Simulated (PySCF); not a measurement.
Ranking problems on computed properties.

Each SMILES stands for a single optimised conformer of the isolated species, non-relativistic unless stated; the electronic structure was computed with PySCF and density fitting.

The conformers computed, where there is a choice (atom-mapped SMILES and torsion angles):
- `[CH3:1][C:2](=[O+:3])/[N:4]=[CH:5]\[C@H:6]([F:7])[O:8][CH:9]=[O:10]`: C1–C2–N4–C5 -94°, N4–C5–C6–F7 11°, C5–C6–O8–C9 -159°, C6–O8–C9–O10 5°
- `[CH2:1]=[C:2]([CH2:3][CH3:4])[O:5][SiH2:6]`: C1–C2–C3–C4 -103°, C1–C2–O5–Si6 166°
- `[H]/[C:1]=[CH:2]\[Si@@H:3]([OH:4])[CH2:5][CH3:6]`: C1–C2–Si3–O4 -1°, C2–Si3–C5–C6 65°, H–O4–Si3–C2 -50°
- `[F:1][C:2]([F:3])([F:4])[C:5]1[CH:6]=[CH:7][CH2:8][NH:9]1`: F1–C2–C5–C6 154°
- `[CH2:1]/[CH:2]=[CH:3]/[CH2:4][O:5][SiH3:6]`: C2–C3–C4–O5 -149°, C3–C4–O5–Si6 178°

The conformers of `[SiH3][C@@H]1C[CH]OC1` [doublet state] aren't listed.

(1) Rank by isotropic g value, lowest first (unrestricted B3LYP/pcH-1, mean-field spin–orbit at GFN2-xTB geometries).
A. `CC(=[O+])/N=C\[C@H](F)OC=O` [radical]
B. `O([SiH2])C(CC)=C` [radical]
C. `FC(F)(F)[C]1C=CCN1` [radical]
D. `[SiH3][C@@H]1C[CH]OC1` [radical]
E. `[SiH2]c1ccc(Cl)cc1` [radical]
F. `[H]/[C]=C\[Si@@H](O)CC` [radical]

(2) By how much do the two ends of that ranking differ?

(3) Rank by smallest rotational constant, highest first (GFN2-xTB).
A. `CC(=[O+])/N=C\[C@H](F)OC=O` [radical]
B. `FC(F)(F)[C]1C=CCN1` [radical]
C. `[CH2]/C=C/CO[SiH3]` [radical]
D. `[H]/[C]=C\[Si@@H](O)CC` [radical]

## Answers

(1) F (2.00219), B (2.00253), C (2.00275), D (2.00331), E (2.00399), A (2.00507).

(2) By 0.00288, between `CC(=[O+])/N=C\[C@H](F)OC=O` [charge +1 and doublet state] and `[H]/[C]=C\[Si@@H](O)CC` [doublet state].

(3) D (1.477 GHz), B (1.030 GHz), C (0.899 GHz), A (0.681 GHz).

Run times: 7 timed runs behind this (inputs of 14 to 16 atoms) needed 42 s to 1.8 min of wall time each (median 63 s), on one thread of various AMD EPYC, Arm Neoverse and Intel Xeon processors. The hosts were shared with other jobs.
